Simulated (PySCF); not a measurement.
Substituent chemical shifts

Parent skeleton `[CH3:1][O:2][SiH2:3][CH2:4][CH:5]=[C:6]=[O:7]`; one hydrogen on atom 5 is replaced by X. Hydrogens on one atom are averaged.

[PySCF 2.14: shielding tensors at PBE0/pcSseg-1 (GIAO); geometry from GFN2-xTB; single conformer; averaged over atoms made equivalent by symmetry, fast rotation or ring inversion; non-relativistic; isolated molecule]

Referencing at the same level of theory: ¹³C (σref 186.93), ²⁹Si (σref 349.16), ¹H (σref 31.72) vs TMS; ¹⁷O (σref 336.08) against H2O.

Parent (X = H): C1 54.6, O2 -6.4, Si3 -17.2, C4 7.8, C5 13.1, C6 205.5, O7 385.8, H(C1) 3.86, H(Si3) 4.88 ppm. Effects are Δδ = δ(X) − δ(H), positive for deshielding.

**Question.** Give Δδ (ppm) for X = propynyl, COCH3, CH2F, C2H5, Cl, cPr, SSiH3, OCH3, CH=NMe.

**Answer.** 
```tsv
X	SMILES	C1	O2	Si3	C4	C5	C6	O7	H(C1)	H(Si3)
propynyl	CC#CC(=C=O)C[SiH2]OC	-0.3	+6.1	-1.8	+4.0	+5.7	+13.7	+34.9	-0.06	+0.00
COCH3	CO[SiH2]CC(=C=O)C(C)=O	-1.4	+33.2	-15.5	+3.6	+33.7	-1.9	+18.2	-0.13	+0.18
CH2F	CO[SiH2]CC(=C=O)CF	-0.3	+0.9	+2.5	+2.3	+16.7	+1.3	+9.1	-0.04	+0.09
C2H5	CCC(=C=O)C[SiH2]OC	-0.3	+1.1	+2.1	+2.5	+15.8	+6.8	+16.9	-0.05	+0.09
Cl	CO[SiH2]CC(Cl)=C=O	-0.3	+4.6	+3.9	+8.9	+49.3	+18.7	+80.2	-0.05	+0.15
cPr	CO[SiH2]CC(=C=O)C1CC1	-1.0	+14.5	+0.2	+5.9	+19.8	+8.7	+31.3	-0.07	+0.11
SSiH3	CO[SiH2]CC(=C=O)S[SiH3]	-1.8	+8.4	-3.9	+7.8	+12.1	-7.6	-17.6	-0.14	-0.07
OCH3	CO[SiH2]CC(=C=O)OC	-0.4	+0.2	-7.6	+8.7	+82.2	+56.5	+189.4	-0.04	+0.03
CH=NMe	C/N=C\C(=C=O)C[SiH2]OC	-0.3	+1.8	+0.4	+5.4	+19.2	+3.5	+12.8	-0.02	+0.06
```

**Question.** Which position responds most, and to which substituents?

**Answer.** O7: from -17.6 ppm with SSiH3 to +189.4 ppm with OCH3.

Unscaled 17O shifts of doubly bonded oxygen tend to come out too high, by tens of ppm or more. Experimental scales use liquid or dissolved standards, which lie at an offset from isolated H2O (liquid H2O: subtract about 36 ppm).

Run times: 10 timed runs behind this (PBE0/pcSseg-1 NMR shielding; inputs of 15 to 22 atoms) needed 22 s to 2.1 min of wall time each (median 95 s), on one thread of Arm Neoverse N1 or Arm Neoverse V1. The hosts were shared with other jobs, which can slow a run.
